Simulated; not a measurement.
`C[O][GaH][O]C` + `CC1C=C1F` → `CC1(C)C=C1F` + `C[O][GaH][OH]`  (formal exchange of groups at a C–O bond)

Gas-phase electronic energies from the program, PBE0-D4/def2-TZVP geometries. CCSD(T)/CBS is the MP2 limit (def2-TZVPP, def2-QZVPP) plus CCSD(T) − MP2 in def2-TZVPP, frozen cores. DFT in def2-TZVPP. B3LYP here is the variant with VWN-RPA as its local correlation; programs differ in this. For Ga outer-core shells are correlated without core-valence functions, which leaves a few kJ/mol of doubt a bond. Scalar relativity is left out up to krypton. One conformer a species, not always the lowest.

CCSD(T)/CBS gives -73.7 kJ/mol.

(1) Another level gave -68.5 kJ/mol. Which?
A. HF/def2-TZVPP
B. r2SCAN/def2-TZVPP
C. B3LYP/def2-TZVPP
D. MP2/def2-TZVPP

Largest T1 diagnostic among the species: 0.015.

Results:

(1) B. r2SCAN -68.5, B3LYP -59.6, HF/def2-TZVPP -55.2, MP2/def2-TZVPP -79.2 kJ/mol.

In def2-TZVPP, CCSD(T) changes the Hartree–Fock value by −15.9 kJ/mol (the triples alone add −1.8 kJ/mol) and MP2 changes it by −24.0 kJ/mol. The D4 term adds −3.5 kJ/mol with B3LYP and −1.9 kJ/mol with PBE0; it sums over pairs of atoms, weighted by their polarisabilities, and B3LYP, whose exchange is more repulsive, gets the larger term.

CCSD(T)/CBS has its own doubt, a few kJ/mol and more with outer-core shells, so smaller differences from it don't rank the levels.

Wall-clock times of runs on species here (9 to 13 atoms): PBE0-D4/def2-TZVPP single point (4 runs), 3 to 3.8 s each on 2 to 4 threads; CCSD(T)/def2-TZVPP single point (4 runs), 7.5 s to 5.8 min each on 2 to 4 threads, plus one NVIDIA H100 GPU for one of the runs. They ran on various AMD EPYC and Arm Neoverse processors. The hosts and some GPUs were shared, so the times are rough. The program was a development build.
